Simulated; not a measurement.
Values are calculated unless marked as measured or tabulated.
Species: At III. Configuration: [Hg] 6p3.

Level of theory: scalar-relativistic Kohn-Sham, SOGGA, spin-unpolarised, spherical densities, finite nucleus; Fermi nuclear charge, rms radius 5.5391 fm (a radial shooting solver on a logarithmic mesh with Libxc functionals).

Energy parts (eV):
part                       energy
total                  -621842.14
kinetic                 709855.03
electron-nucleus      -1556311.49
Hartree                 235604.00
exchange-correlation    -10989.68

Orbitals (lengths in bohr, moments of r in powers of bohr):
1s: occ. 2; eigenvalue (eV) -95844.01; <r^4> 2.957e-07; <r> 0.01529; <r^2> 0.0003254
2s: occ. 2; eigenvalue (eV) -17393.38; <r^4> 0.00004201; <r> 0.06433; <r^2> 0.004913
2p: occ. 6; eigenvalue (eV) -14804.69; <r^4> 0.00003571; <r> 0.05883; <r^2> 0.004237
3s: occ. 2; eigenvalue (eV) -4258.216; <r^4> 0.001497; <r> 0.1660; <r^2> 0.03153
3p: occ. 6; eigenvalue (eV) -3523.387; <r^4> 0.001699; <r> 0.1685; <r^2> 0.03295
3d: occ. 10; eigenvalue (eV) -2806.003; <r^4> 0.001305; <r> 0.1528; <r^2> 0.02732
4s: occ. 2; eigenvalue (eV) -1017.155; <r^4> 0.03189; <r> 0.3634; <r^2> 0.1490
4p: occ. 6; eigenvalue (eV) -776.3589; <r^4> 0.04314; <r> 0.3885; <r^2> 0.1714
4d: occ. 10; eigenvalue (eV) -507.6847; <r^4> 0.05660; <r> 0.4065; <r^2> 0.1904
4f: occ. 14; eigenvalue (eV) -213.6800; <r^4> 0.08087; <r> 0.4177; <r^2> 0.2071
5s: occ. 2; eigenvalue (eV) -205.4036; <r^4> 0.6890; <r> 0.7886; <r^2> 0.6958
5p: occ. 6; eigenvalue (eV) -135.8584; <r^4> 1.184; <r> 0.8946; <r^2> 0.9003
5d: occ. 10; eigenvalue (eV) -58.5667; <r^4> 3.289; <r> 1.118; <r^2> 1.433
6s: occ. 2; eigenvalue (eV) -37.1980; <r^4> 22.99; <r> 1.884; <r^2> 3.971
6p: occ. 3; eigenvalue (eV) -23.0315; <r^4> 57.49; <r> 2.349; <r^2> 6.201
7s: occ. 0; eigenvalue (eV) -10.9949; <r^4> 623.9; <r> 4.353; <r^2> 21.07

The highest occupied level is 6p at -23.032 eV. The electron density at the nucleus is 3.801e+06 e/bohr^3 (large components only). The density falls to 0.001 e/bohr^3 at r = 4.03 bohr. Summed over all electrons, <r^2> = 54.37 bohr^2, which gives a Langevin (diamagnetic) susceptibility term of -43.1 x 10^-6 cm^3/mol. For comparison, the ionisation energy in NIST's Atomic Spectra Database is 26.58 eV (semi-empirical). In exact Kohn-Sham theory the highest level is minus the ionisation energy, but local and semilocal functionals leave it too shallow, through self-interaction and a potential that decays too fast; potentials with the right tail come closer.

Beside tabulated values, note that spin-unpolarised runs miss the spin-polarisation part of the exchange energy of open shells, and scalar-relativistic runs lack spin-orbit coupling.

Time and hardware: the calculation behind this took 0.25 s (wall time) on one thread (processor not recorded).
